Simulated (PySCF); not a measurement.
Estimate the missing entries of this data sheet.

Species: C6H10GaNS.
Atom-mapped SMILES: `[CH3:1][S:2][c:3]1[cH:4][cH:5][n+:6]([GaH3-:7])[cH:8][cH:9]1` (hydrogens: H10, H11, H12 on C1; H13 on C4; H14 on C5; H15, H16, H17 on Ga7; H18 on C8; H19 on C9)

Conformer (atom-mapped SMILES and torsion angles): `[CH3:1][S:2][c:3]1[cH:4][cH:5][n+:6]([GaH3-:7])[cH:8][cH:9]1`: C1–S2–C3–C4 -89°.

```tsv
property	level	value
rotational constants A, B, C	PBE0-D3(BJ)/def2-SVP	?
dipole moment	B3LYP/def2-SVPD	6.27 D
HOMO energy	B3LYP/def2-SVPD	-7.03 eV
LUMO energy	B3LYP/def2-SVPD	?
lowest singlet excitation	TDDFT B3LYP/def2-SVPD	3.64 eV (340 nm, f = 0.001)
strongest line among the 10 lowest singlet transitions	TDDFT B3LYP/def2-SVPD	S2 at 3.91 eV (317 nm, f = 0.058)
lowest triplet excitation (Tamm–Dancoff)	TDA B3LYP/def2-SVPD	3.56 eV
static isotropic polarisability	B3LYP/def2-SVPD	136.4 au
vertical ionisation energy	ΔSCF B3LYP/def2-SVPD	9.22 eV
vertical electron affinity	ΔSCF B3LYP/def2-SVPD	0.72 eV
electronic spatial extent ⟨r²⟩ about the centre of nuclear charge	B3LYP/def2-SVPD	3081 bohr²
13C chemical shifts (computed TMS as zero) by class	GIAO B3LYP/pcSseg-1	163.2 (C3), 155.5 (C5/C8), 139.1 (C4/C9), 29.1 (C1) ppm
1H chemical shifts (computed TMS as zero) by class	GIAO B3LYP/pcSseg-1	?
isotropic shieldings of nuclei other than C and H, by class	GIAO B3LYP/pcSseg-1	-44 (N6), 456 (S2), 1468 (Ga7) ppm
```

The electronic properties come from PySCF, for the isolated species, density fitting. One conformer (not necessarily the lowest) at the PBE0-D3(BJ)/def2-SVP geometry, without solvent, vibrations or thermal averaging. Relativistic effects, spin–orbit coupling among them, are left out although an element past zinc is present. Atoms bound to Ga lack the heavy atom's spin–orbit term in their shielding, so their NMR values are less reliable.

Task: Give the 1H chemical shifts (computed TMS as zero) by class.

Result: 8.73 (H14/H18), 7.64 (H13/H19), 4.69 (H15/H16/H17), 2.31 (H10/H11/H12) ppm.

Task: What are the rotational constants A, B, C?

Result: 3.773, 0.343, 0.332 GHz.

Task: The LUMO energy?

Result: -2.47 eV.

From the two ΔSCF values, the fundamental gap I − A is 8.50 eV and the Mulliken electronegativity (I + A)/2 is 4.97 eV. The largest Löwdin shares of the HOMO are 0.39 on Ga7, 0.34 on H15, 0.11 on H16 and 0.09 on H17. −ε(LUMO) is 2.47 eV against a ΔSCF electron affinity of 0.72 eV.

Wall times with 19 atoms in the input: B3LYP/pcSseg-1 NMR shielding, 54 s; PBE0-D3(BJ)/def2-SVP geometry optimisation, 4.8 min; TDDFT B3LYP/def2-SVPD, 9.8 min. They ran on one thread of Arm Neoverse V1. The times give a sense of scale, and aren't a controlled comparison. The hosts were shared, so the times are rough.
